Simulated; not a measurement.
Values are calculated unless marked as measured or tabulated.
Species: the mendelevium ion Md80+. Configuration: [Ar] 3d3.

Code: a radial shooting solver on a logarithmic mesh with Libxc functionals. Model: non-relativistic Kohn-Sham, LDA (Slater exchange, Perdew-Wang correlation), spin-unpolarised, spherical densities, point nucleus; relativity is left out, which matters for an element this heavy.

Energy parts (hartree):
part                       energy
total                 -24379.3180
kinetic                24377.0034
electron-nucleus      -50923.7859
Hartree                 2405.0565
exchange-correlation    -237.5922

Orbitals (lengths in bohr, moments of r in powers of bohr; r(max) is where P^2 peaks):
| orbital | occ. | eigenvalue (hartree) | r(max) |
|---|---|---|---|
| 1s | 2 | -4726.788 | 0.009942 |
| 2s | 2 | -1031.829 | 0.05346 |
| 2p | 6 | -1010.996 | 0.04131 |
| 3s | 2 | -417.5082 | 0.1395 |
| 3p | 6 | -408.6987 | 0.1299 |
| 3d | 3 | -394.0887 | 0.09977 |

The highest occupied level is 3d at -10723.7 eV. For comparison, the ionisation energy in NIST's Atomic Spectra Database is 11130 eV (theoretical). In exact Kohn-Sham theory the highest level is minus the ionisation energy, but local and semilocal functionals leave it too shallow, through self-interaction and a potential that decays too fast; potentials with the right tail come closer. Summed over all electrons, <r^2> = 0.2564 bohr^2, which gives a Langevin (diamagnetic) susceptibility term of -0.203 x 10^-6 cm^3/mol. Virial ratio -V/T = 2.00009. The density falls to 0.001 e/bohr^3 at r = 0.45 bohr.

Beside tabulated values, note that spin-unpolarised runs miss the spin-polarisation part of the exchange energy of open shells.

Timing: the run behind this took 0.05 s of wall time on one thread (processor not recorded).
